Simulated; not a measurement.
All-electron atom: Sg+ in [Rn] 5f14 6d3 7s2 (the NIST ground configuration). All-electron calculation, scalar-relativistic Kohn-Sham, XLYP, spin-polarised, spherical densities, point nucleus; open shells are filled with parallel spins first (spin-orbit coupling, left out, can overturn this in heavy ions). Program: a radial shooting solver on a logarithmic mesh with Libxc functionals.

Local quantities along the radius. ELF = 1/(1 + alpha^2) is the electron localisation function; alpha = (tau - tau_W)/tau_unif compares the Pauli kinetic energy density with that of the uniform gas (summed over spins). tau is taken from the large components.

r (bohr)     ELF    alpha
0.0008829  1.000  0.01653
0.001206   1.000  0.02102
0.001661   0.999  0.02822
0.002269   0.998  0.04004
0.0031     0.996  0.06156
0.004235   0.989   0.1049
0.005786   0.961   0.2019
0.007905   0.840   0.4357
0.0108     0.532   0.9378
0.01487    0.334    1.413
0.02032    0.472    1.058
0.02776    0.715   0.6318
0.03792    0.717   0.6282
0.0518     0.428    1.156
0.07077    0.417    1.183
0.09669    0.688   0.6734
0.1332     0.501   0.9987
0.1819     0.391    1.249
0.2485     0.704   0.6487
0.3395     0.456    1.092
0.4638     0.402    1.219
0.6336     0.637   0.7542
0.8657     0.485    1.030
1.192      0.493    1.014
1.629      0.436    1.136
2.225      0.348    1.369
3.04       0.441    1.126
4.153      0.317    1.470
5.673      0.048    4.465
7.75       0.001    36.37

On this mesh the ELF has minima near r = 0.015, 0.061, 0.16, 0.40, 2.2 bohr, which separate the shells, and maxima near 0.032 (0.75), 0.097 (0.69), 0.25 (0.70), 0.63 (0.64), 1.4 (0.49), 3.0 (0.44).

The calculation behind this needed 0.56 s on one thread (processor not recorded).
